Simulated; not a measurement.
Charge is removed step by step from the 4p3/2 level of the mendelevium ion Md+, starting from [Ar] 3d10 4s2 4p(1/2: 2, 3/2: 4) 4d10 4f14 5s2 5p6 5d10 5f13 6s2 6p6 7s1. All-electron calculation, Dirac Kohn-Sham, PBEsol, spin-unpolarised, spherical densities, point nucleus; open shells fill j = l - 1/2 first. Program: a radial shooting solver on a logarithmic mesh with Libxc functionals.

removed (e)  E - E(0) (eV)  eigenvalue (eV)  E minus straight line (eV)
0                    0.000          -1379.9                       0.000
0.125               172.76          -1384.3                      -2.004
0.25                346.08          -1388.8                      -3.447
0.375               519.97          -1393.4                      -4.322
0.5                 694.43          -1398.0                      -4.626
0.625               869.47          -1402.7                      -4.350
0.75                1045.1          -1407.3                      -3.491
0.875               1221.3          -1412.1                      -2.042
1                   1398.1          -1416.8                       0.000

Removing the whole electron costs 1398.1 eV by Delta-SCF, against 1379.9 eV from minus the eigenvalue at the starting occupation. Slater's transition state (half an electron removed) gives 1398.0 eV. Integrating minus the eigenvalue over the occupation (Janak's theorem) gives 1398.1 eV. The mean slope of the eigenvalue, de/dn, is 37.0 eV per electron.

Time and hardware: 9 timed runs behind this needed 0.24 to 0.25 s of wall time each (median 0.24 s), on one thread (processor not recorded).
